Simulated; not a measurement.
The numbers below are computed, except where a source is named.
V+, configuration [Ar] 3d4 (the NIST ground configuration). Code: a radial shooting solver on a logarithmic mesh with Libxc functionals. Model: Dirac Kohn-Sham, exchange-only PBE, spin-unpolarised, spherical densities, point nucleus; open shells fill j = l - 1/2 first.

Unscreened Slater integrals over Kohn-Sham orbitals (hartree). Large and small components are both included. Empty in this configuration: 3d5/2.

| integral | value |
|---|---|
| F0(3d3/2,3d3/2) | 0.59887 |
| F2(3d3/2,3d3/2) | 0.26064 |
| F0(3d3/2,3p3/2) | 0.71019 |
| F2(3d3/2,3p3/2) | 0.31754 |
| G1(3d3/2,3p3/2) | 0.39331 |
| G3(3d3/2,3p3/2) | 0.23353 |
| F0(3d3/2,3p1/2) | 0.71258 |
| G1(3d3/2,3p1/2) | 0.39402 |
| F0(3d3/2,3s1/2) | 0.73074 |
| G2(3d3/2,3s1/2) | 0.29203 |
| F0(3d3/2,3d5/2) | 0.59741 |
| F2(3d3/2,3d5/2) | 0.25995 |
| G2(3d3/2,3d5/2) | 0.25984 |
| G4(3d3/2,3d5/2) | 0.15875 |
| F0(3p3/2,3p3/2) | 0.87667 |
| F2(3p3/2,3p3/2) | 0.43739 |
| F0(3p3/2,3p1/2) | 0.88047 |
| G2(3p3/2,3p1/2) | 0.43906 |
| F0(3p3/2,3s1/2) | 0.90840 |
| G1(3p3/2,3s1/2) | 0.60130 |
| F0(3p3/2,3d5/2) | 0.70811 |
| F2(3p3/2,3d5/2) | 0.31629 |
| G1(3p3/2,3d5/2) | 0.39172 |
| G3(3p3/2,3d5/2) | 0.23256 |
| F0(3p1/2,3p1/2) | 0.88432 |
| F0(3p1/2,3s1/2) | 0.91257 |
| G1(3p1/2,3s1/2) | 0.60419 |
| F0(3p1/2,3d5/2) | 0.71049 |
| G3(3p1/2,3d5/2) | 0.23278 |
| F0(3s1/2,3s1/2) | 0.94379 |
| F0(3s1/2,3d5/2) | 0.72852 |
| G2(3s1/2,3d5/2) | 0.29065 |
| F0(3d5/2,3d5/2) | 0.59596 |
| F2(3d5/2,3d5/2) | 0.25926 |
| F4(3d5/2,3d5/2) | 0.15838 |

Timing: the calculation behind this took 0.1 s of wall time on one thread (processor not recorded).
